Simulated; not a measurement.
Values are calculated unless marked as measured or tabulated.
Lr XXVII, 77 electrons, occupied as [Xe] 4f14 5d9.

Level of theory: Dirac Kohn-Sham, PBE, spin-unpolarised, spherical densities, point nucleus; open shells are shared between the two j in proportion to 2j + 1 (a radial shooting solver on a logarithmic mesh with Libxc functionals).

Energy parts (hartree):
| part | energy |
|---|---|
| total | -37531.9645 |
| kinetic | 49996.4956 |
| electron-nucleus | -98671.0452 |
| Hartree | 11709.4458 |
| exchange-correlation | -566.8607 |

Orbitals (lengths in bohr, moments of r in powers of bohr; <r^-3> diverges for s and p1/2):
orbital  occ.  eigenvalue (hartree)  <r^-3>      <r^2>
1s1/2       2             -5679.074       -  0.0001856
2s1/2       2             -1129.709       -   0.002683
2p1/2       2             -1092.965       -   0.001798
2p3/2       4             -841.3848   53690   0.002953
3s1/2       2             -313.6227       -    0.01750
3p1/2       2             -297.1438       -    0.01555
3p3/2       4             -237.4145   14030    0.02154
3d3/2       4             -212.9672    2524    0.01593
3d5/2       6             -201.8081    1802    0.01748
4s1/2       2             -102.8173       -    0.07905
4p1/2       2             -95.20029       -    0.07777
4p3/2       4             -78.62877    3979     0.1025
4d3/2       4             -67.06121   690.7    0.09870
4d5/2       6             -64.16746   477.9     0.1060
4f5/2       6             -48.99336   126.7    0.09318
4f7/2       8             -48.16600   116.6    0.09640
5s1/2       2             -41.84291       -     0.3022
5p1/2       2             -38.57216       -     0.3158
5p3/2       4             -33.71872    1191     0.3994
5d3/2     3.6             -28.86891   193.7     0.4392
5d5/2     5.4             -28.06449   134.5     0.4644

The highest occupied level is 5d5/2 at -763.67 eV. For comparison, the ionisation energy in NIST's Atomic Spectra Database is 779 eV (theoretical). In exact Kohn-Sham theory the highest level is minus the ionisation energy, but local and semilocal functionals leave it too shallow, through self-interaction and a potential that decays too fast; potentials with the right tail come closer. The density falls to 0.001 e/bohr^3 at r = 1.54 bohr.

Beside tabulated values, note that spin-unpolarised runs miss the spin-polarisation part of the exchange energy of open shells.

The run behind this took 0.16 s of wall time on one thread (processor not recorded).
